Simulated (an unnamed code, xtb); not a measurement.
# Ranking isomers of C2H8BNO2

4 gas-phase structures of C2H8BNO2, from a drawn sample of its isomers (lower ones may exist). Each was relaxed with GFN2-xTB; where two conformers were screened, the lower at r2SCAN-D4/def2-SVP is listed:

A. `COB(N)OC`, a singlet
B. `NCCB(O)O`, a singlet
C. `C[C@H](N)B(O)O`, a singlet
D. `CN(C)B(O)O`, a singlet

Problem. Make a reasoned guess at their ranking by r2SCAN-D4/def2-SVP single-point energy.

Solution. Calculated order at r2SCAN-D4/def2-SVP: D (0.000), A (0.373), B (0.444), C (0.552) eV.

Energies above the lowest of each column, in eV; the last columns are at PBE-D3(BJ)/def2-SVP geometries:

```
structure  GFN2-xTB  HF/STO-3G  r2SCAN-D4/def2-SVP  PBE-D3(BJ)/def2-SVP  CCSD(T)/def2-SVP + ΔMP2/def2-TZVPP
        D     0.000      0.175               0.000                0.000                               0.000
        A     0.502      0.000               0.373                0.395                               0.439
        B     1.151      0.999               0.444                0.345                               0.442
        C     1.095      1.072               0.552                0.434                               0.488
```

CCSD(T)/def2-SVP + ΔMP2/def2-TZVPP puts D lowest; HF/STO-3G picks A. Flexible structures stand in one conformer each, not always the lowest. ΔMP2 is the change of the MP2 energy from the smaller to the larger basis.

Over these structures GFN2-xTB departs from r2SCAN-D4/def2-SVP by 0.280 eV on average once a common shift is removed. The r2SCAN-D4/def2-SVP energy: about 2.3 s on a shared host (unnamed code).

Hardware for the timed run behind this: 2 threads of Intel Xeon at 2.7 GHz. The machine was shared, and the unnamed code was a development build.
